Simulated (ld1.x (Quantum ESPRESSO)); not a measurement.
**PBEsol PAW dataset for polonium, scalar-relativistic all-electron reference.**

| Quantity | Value |
| --- | --- |
| Element | polonium |
| Generator | ld1.x (Quantum ESPRESSO) 7.5 |
| Type | PAW |
| Functional | PBEsol |
| Relativity | scalar-relativistic |
| Frozen core | [Xe] 4f14 5d10 |
| Valence charge | 6 |
| Reference configuration | 6s2 6p4 |
| Partial waves | 6s (bound): rcut 1.30, rcutus 1.65 bohr; 6s channel at -0.25 Ry: rcut 1.30, rcutus 1.65 bohr; 6p (bound): rc 1.20 bohr; 6p channel at 0.05 Ry: rc 1.20 bohr; 6d channel at 0.3 Ry: rc 1.40 bohr |
| Local potential | the d channel |
| Core correction | Bessel-smoothed model core inside 1.00 bohr |
| Augmentation charge | PSQ, radius 0.85 bohr |

Does the generator finish with these settings?

No. ld1.x (Quantum ESPRESSO) 7.5 stopped with "invmat: error in DGETRF": a PAW channel has rcut = rcutus, so it is not pseudised and its block of the matrix B = ⟨φ|χ⟩ is zero.

Cost: the run behind this lasted 0.62 s of wall time on one thread (processor not recorded).
